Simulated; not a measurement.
Program: an electronic-structure code.

input.yaml

```yaml
crystal:
  periodic: [false, false, false]
  atoms:
    - { symbol: Ga, position_ang: [-0.954929, -1.282453, 0.585849] }
    - { symbol: H, position_ang: [-1.515984, 0.21013, 0.521372] }
    - { symbol: H, position_ang: [-1.02517, -2.131231, -0.744402] }
    - { symbol: H, position_ang: [-0.830364, -1.979606, 1.991851] }
    - { symbol: H, position_ang: [1.175828, 0.2536, -0.016424] }
    - { symbol: F, position_ang: [1.131516, -0.597891, 0.372603] }
    - { symbol: H, position_ang: [0.057182, 1.999182, -0.442822] }
    - { symbol: O, position_ang: [0.927026, 1.693526, -0.668743] }
    - { symbol: H, position_ang: [1.034897, 1.834742, -1.599284] }
magnetization:
  spin_polarized: true
basis:
  gaussian: { orbitals: def2-SVP }
hamiltonian:
  xc: hf
neb:
  order_check: false
  images: 5
  f_tol: 0.05
  max_iterations: 8
  initial_path: linear
  final_atoms:
    - { symbol: Ga, position_ang: [0.08549692, -1.35854534, 0.33262815] }
    - { symbol: H, position_ang: [-2.39499186, 2.09180122, -0.09287476] }
    - { symbol: H, position_ang: [-0.70928056, -1.75853767, -0.96342356] }
    - { symbol: H, position_ang: [-0.49862264, -1.07023836, 1.75588633] }
    - { symbol: H, position_ang: [1.86823034, 0.3262178, -0.28515817] }
    - { symbol: F, position_ang: [1.78434653, -1.89242755, 0.33444331] }
    - { symbol: H, position_ang: [-1.79480998, 2.22481063, 0.3319186] }
    - { symbol: O, position_ang: [0.93719576, 0.52803851, -0.28611737] }
    - { symbol: H, position_ang: [0.72243748, 0.90887976, -1.12730253] }
  n_images: 5
```

Run as:

```bash
$ dft run input.yaml --threads 2 --pin off --max-ram 3072MiB --backend cpu --events-out ev --progress --plain --runs-dir out
```

Question: What happens when this is run?

Answer: The input was rejected before any iteration.

```
Error: YAML parse error: error: line 35 column 3: unknown field `n_images`, expected one of images, spring, climbing, order_check, relax_end_points, f_tol, exx_force_gate, max_iterations, max_displacement, density_extrapolation, optimiser, initial_path, freeze_fraction, magnetization_jump, magnetization_bend, levels_near_fermi, parallel_images, constraints, final_atoms
  --> <input>:35:3
   |
33 |     - { symbol: O, position_ang: [0.93719576, 0.52803851, -0.286117…
34 |     - { symbol: H, position_ang: [0.72243748, 0.90887976, -1.127302…
35 |   n_images: 5
   |   ^ unknown field `n_images`, expected one of images, spring, climbing, order_check, relax_end_points, f_tol, exx_force_gate, max_iterations, max_displacement, density_extrapolation, optimiser, initial_path, freeze_fraction, magnetization_jump, magnetization_bend, levels_near_fermi, parallel_images, constraints, final_atoms
```

Timing: the run behind this (9 atoms in its input) lasted 0.02 s of wall time on 2 threads of Intel Xeon 6975P-C (Granite Rapids). The host was shared, and the program was a development build.
